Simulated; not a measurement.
Results of a calculation; reference values are marked as such.
Task: Fr I, configuration [Rn] 7s1 (the NIST ground configuration). Level of theory: Dirac Kohn-Sham, relativistic LDA (MacDonald-Vosko exchange, VWN5 correlation), spin-unpolarised, spherical densities, finite nucleus; Fermi nuclear charge, rms radius 5.6951 fm (a radial shooting solver on a logarithmic mesh with Libxc functionals).

Spin-orbit splittings of the eigenvalues, e(l+1/2) - e(l-1/2), with zeta = 2 splitting/(2l+1) and mean radii in bohr:

| shell | occ. | splitting (eV) | zeta (eV) | <r> j=l-1/2 | <r> j=l+1/2 |
|---|---|---|---|---|---|
| 2p | 6 | ? | ? | 0.05034 | 0.05984 |
| 3p | 6 | 651.0 | 434.0 | 0.1511 | 0.1683 |
| 3d | 10 | 136.6 | 54.62 | 0.1455 | 0.1507 |
| 4p | 6 | 165.0 | 110.0 | 0.3506 | 0.3860 |
| 4d | 10 | 30.90 | 12.36 | 0.3856 | 0.3966 |
| 4f | 14 | 7.612 | 2.175 | 0.3945 | 0.4002 |
| 5p | 6 | 35.66 | 23.77 | 0.7903 | 0.8733 |
| 5d | 10 | 4.971 | 1.988 | 1.017 | 1.050 |
| 6p | 6 | 4.575 | 3.050 | 2.056 | 2.358 |

Estimate the 2p splitting.

Result: 2866 eV (zeta = 1910 eV).

Cost: the run behind this took 0.2 s (wall time) on one thread (processor not recorded).
